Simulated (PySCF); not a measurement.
In(F)2(OH)(OH2) (F₂H₃InO₂), SMILES O.[OH][In]([F])[F] (of its parts, which are bonded in the computed structure), neutral, multiplicity 1.

Geometry: r2SCAN-D4/def2-SVP. The structure was generated by enumeration; whether it is a known compound was not checked. The def2 effective core potentials stand for the cores of In; spin–orbit coupling is left out. Other conformers were not sampled.

Two levels are set side by side: PBE/def2-TZVP (PySCF) and B3LYP/def2-TZVP (PySCF). Same geometry, gas phase. Differences are taken from unrounded values.

```
quantity                       PBE
---------------------------  -----
orbital gap (eV)              4.19
highest occupied level (eV)  -7.29
lowest empty level (eV)      -3.10
dipole moment (D)             3.20
mean polarisability (bohr³)   43.7
```

### Question
These are the PBE values. What does B3LYP give? (The exact figures need the calculation; the answer reports its results.)

### Answer

```json
[
 {"quantity": "orbital gap (eV)", "B3LYP": "6.23", "PBE minus B3LYP": "-2.04"},
 {"quantity": "highest occupied level (eV)", "B3LYP": "-8.78", "PBE minus B3LYP": "1.49"},
 {"quantity": "lowest empty level (eV)", "B3LYP": "-2.55", "PBE minus B3LYP": "-0.55"},
 {"quantity": "dipole moment (D)", "B3LYP": "3.23", "PBE minus B3LYP": "-0.02"},
 {"quantity": "mean polarisability (bohr³)", "B3LYP": "40.9", "PBE minus B3LYP": "2.9"}
]
```

Without exact exchange PBE keeps part of each electron's self-repulsion, which lifts occupied levels and narrows the gap. Loosely held outer electrons make PBE densities more polarisable. Differences between two approximate levels are no errors against the true value.

Rough cost on one machine, each run with all the roots and properties that it gave: B3LYP against PBE within a factor of 2.
